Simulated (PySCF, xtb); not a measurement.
C₂H₁₀FNSi₂, SMILES C([SiH3])N[SiH2]CF. The values are those of a single conformer.

Harmonic wavenumbers (cm⁻¹) from GFN2-xTB in xtb at its own minimum, in rising order: 29, 38, 66, 116, 144, 195, 250, 295, 434, 500, 506, 537, 622, 652, 695, 739, 742, 757, 764, 787, 789, 795, 878, 1020, 1142, 1146, 1207, 1264, 1279, 1369, 1452, 1479, 2237, 2244, 2263, 2285, 2303, 2860, 2941, 2958, 2974, 3444.

Task: What does B3LYP-D3(BJ)/def2-SVP (PySCF 2.14.0) give at its own minimum? (An estimate is asked for; the answer gives what the named calculation found.)

Result: 29, 43, 93, 135, 165, 218, 248, 328, 398, 510, 546, 577, 644, 723, 742, 809, 822, 880, 918, 923, 944, 950, 956, 1055, 1133, 1190, 1235, 1267, 1304, 1403, 1451, 1454, 2197, 2210, 2213, 2231, 2243, 2967, 3004, 3049, 3057, 3592. Paired by order, the mean absolute difference is 54 cm⁻¹ and the zero-point energies are 70.3 and 72.7 kcal/mol.
